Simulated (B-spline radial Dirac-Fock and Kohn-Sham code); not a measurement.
# Fr⁴⁺: eigenvalues, ΔSCF and the reference

System: francium as Fr⁴⁺, configuration [Xe] 4f14 5d10 6s2 6p3.

The density-functional columns are spherical, spin-unpolarised Dirac-Kohn-Sham results without Breit or QED terms: −ε is minus the orbital energy of the initial state and ΔSCF the difference of two total energies. The reference in the last column comes from relaxed Dirac-Fock hole states (ΔSCF) with Breit and QED corrections and a finite nucleus. All numbers are from an atomic code on a B-spline grid, in eV; a selection of levels is shown. The Kohn-Sham columns are given as differences from the reference. For the 1s level of heavy atoms much of the gap between ΔSCF and the reference is the Breit and QED part, -605.4 eV here; for other levels the error of the functional can be larger.

| level | PBE −ε − DF | PBE ΔSCF − DF | LDA −ε − DF | LDA ΔSCF − DF | Dirac-Fock |
| --- | --- | --- | --- | --- | --- |
| K (1s) | -32.4 | +676.0 | -108.6 | +597.1 | 101174.6 |
| L1 (2s) | -170.9 | -35.6 | -182.8 | -47.2 | 18690.2 |
| L2 (2p1/2) | -112.5 | +63.7 | -118.3 | +58.0 | 17950.5 |
| L3 (2p3/2) | -146.0 | -4.5 | -148.8 | -7.0 | 15075.2 |
| M1 (3s) | -106.0 | -63.7 | -109.2 | -66.7 | 4704.3 |
| M2 (3p1/2) | -85.5 | -39.8 | -86.8 | -41.0 | 4371.9 |
| M3 (3p3/2) | -86.9 | -46.7 | -87.4 | -47.1 | 3713.3 |
| M4 (3d3/2) | -63.8 | -15.5 | -63.5 | -15.3 | 3181.6 |
| M5 (3d5/2) | -66.1 | -19.9 | -65.8 | -19.5 | 3046.4 |
| N1 (4s) | -63.0 | -42.6 | -64.6 | -44.1 | 1206.2 |
| N2 (4p1/2) | -54.0 | -33.6 | -54.8 | -34.3 | 1058.7 |
| N3 (4p3/2) | -53.1 | -34.1 | -53.9 | -34.8 | 890.8 |
| N4 (4d3/2) | -39.8 | -20.8 | -39.9 | -20.9 | 652.8 |
| N5 (4d5/2) | -39.6 | -21.0 | -39.7 | -21.1 | 621.6 |
| N6 (4f5/2) | -19.9 | -1.0 | -19.4 | -0.6 | 308.1 |
| N7 (4f7/2) | -20.1 | -1.5 | -19.7 | -1.1 | 300.8 |
| O1 (5s) | -24.7 | -13.2 | -24.4 | -12.9 | 285.8 |
| O3 (5p3/2) | -19.5 | -9.1 | -19.4 | -9.0 | 193.8 |
| O4 (5d3/2) | -9.0 | +0.4 | -8.8 | +0.6 | 109.5 |
| O5 (5d5/2) | -9.0 | +0.1 | -8.9 | +0.3 | 104.5 |
| P1 (6s) | -5.5 | +0.8 | -5.1 | +1.3 | 71.27 |
| P2,3 (6p) | -4.5 | +1.0 | -4.1 | +1.4 | 52.22 |

Values without a named source are computed, but for edge energies of neutral atoms, which are taken from tables.

Cost: one of the runs behind this took 12 s of wall time on one thread of Intel Xeon 6975P-C (Granite Rapids). The host was shared, so the time is rough.
